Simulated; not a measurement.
PBE against CCSD(T) for stibine. Each level is taken at its own relaxed geometries (where no basis is named, def2-TZVP with def2 ECPs; correlated levels with the program's default frozen cores; DFT functionals carry a dispersion term only where D3 is named).

The structure compared is the lowest at CCSD(T) among those that both levels reach and that pass the checks made (modes over 15 cm⁻¹, clear bonding, no singlet with degenerate open orbitals and, where defined, T1 under 0.022 for singlets or 0.03 for open shells and <S²> within 0.1 of the pure value). Its geometry at CCSD(T):

```xyz
4

Sb     0.0142    -0.0040     0.7150
H     -0.9095    -1.0769    -0.2264
H     -0.4858     1.3241    -0.2213
H      1.3812    -0.2432    -0.2672
```
Charge 0, spin multiplicity 1.

```
quantity                                                PBE  r2SCAN  B3LYP (VWN5)   PBE0  CCSD(T)  PBE − CCSD(T)
----------------------------------------------------  -----  ------  ------------  -----  -------  -------------
mean Sb–H bond of the singlet (Å)                     1.724   1.708         1.715  1.708    1.700         +0.024
highest mode of the singlet (cm⁻¹)                     1895    1961          1939   1977     1997           -102
harmonic zero-point energy of the singlet (kcal/mol)  11.54   11.97         11.88  12.04    12.16          -0.63
```

Singlets are unrestricted at PBE, r2SCAN, B3LYP (VWN5), PBE0, CCSD(T). CCSD(T) started from a stationary point reached with PBE0/def2-TZVP with def2 ECPs. Only some starts were tried; other isomers or loose complexes may lie lower. Multiplicity 3 is left out (a mode under 15 cm⁻¹ at CCSD(T)). Multiplicity 5 is left out (unconverged or unlike at the two levels, or too high above the lowest end found). Modes are matched by rank, not by symmetry. 

CCSD(T) is a level with limits of its own, so these are differences from it and not errors. Differences are taken before rounding.
Spin–orbit coupling is left out, which matters for heavy atoms.
CCSD(T): Frozen orbitals beyond the core potentials: 4.
Bonds are judged by distance (1.2 times the sum of covalent radii, 1.32 for bridging hydrogen, 1.5 where pieces are held stiffly; atoms across a flat four-ring of two O, N, S or halogen bridges, and doubly bridged s-block atoms, are not joined).
